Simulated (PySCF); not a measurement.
# Two-component Hartree-Fock for Fm⁸⁹⁺ (fermium, charge +89)

Start: [Ne] 3s1; 3s1/2 filled at m_j = +1/2. Calculated with PySCF 2.14 in an even-tempered Gaussian basis (17 s from 41 bohr⁻², ratio 2.4; 15 p from 53 bohr⁻², ratio 2.4; 4 d from 170 bohr⁻², ratio 2.6; 4 f from 250 bohr⁻², ratio 2.6): generalised Hartree-Fock with the X2C-1e Hamiltonian and a Gaussian nucleus; one run each with spin-orbit coupling (SO) switched off, then screened by Boettger's factors.

```json
{"spinor shell": "1s1/2", "electrons": "2", "ε, spin-free (eV)": "-152641.2", "ε, screened SO (eV)": "-152540.0", "weight of nominal j (screened SO)": "1.000", "rms radius, screened SO (bohr)": "0.0133"}
{"spinor shell": "2s1/2", "electrons": "2", "ε, spin-free (eV)": "-36964.1", "ε, screened SO (eV)": "-36938.4", "weight of nominal j (screened SO)": "1.000", "rms radius, screened SO (bohr)": "0.0535"}
{"spinor shell": "2p1/2", "electrons": "2", "ε, spin-free (eV)": "-31609.1", "ε, screened SO (eV)": "-36131.2", "weight of nominal j (screened SO)": "1.000", "rms radius, screened SO (bohr)": "0.0444"}
{"spinor shell": "2p3/2", "electrons": "4", "ε, spin-free (eV)": "-31609.1", "ε, screened SO (eV)": "-30131.4", "weight of nominal j (screened SO)": "1.000", "rms radius, screened SO (bohr)": "0.0545"}
{"spinor shell": "3s1/2", "electrons": "1", "ε, spin-free (eV)": "-15069.1", "ε, screened SO (eV)": "-15064.3", "weight of nominal j (screened SO)": "1.000", "rms radius, screened SO (bohr)": "0.130"}
```

| quantity | spin-free | screened SO |
| --- | --- | --- |
| E (hartree) | -22579.72803 | -22698.50330 |
| M_J | 1/2 | 1/2 |
| ⟨J²⟩ | 0.750 | 0.750 |
| ⟨L²⟩ | 0.000 | 0.147 |
| ⟨S²⟩ | 0.750 | 0.897 |

Each row is a mean over spinors that exchange with the open shell spreads, by up to 33.725 eV (1s1/2).

Breit and QED terms are absent; they matter most for the inner s and p1/2 levels.

Densities and radii are taken from the X2C orbitals without a picture-change correction, which distorts them close to the nucleus.

Without spin-orbit coupling the j labels of p, d and f shells carry no meaning; the spin-free column gives the mean over the occupied spinors of each nl shell.
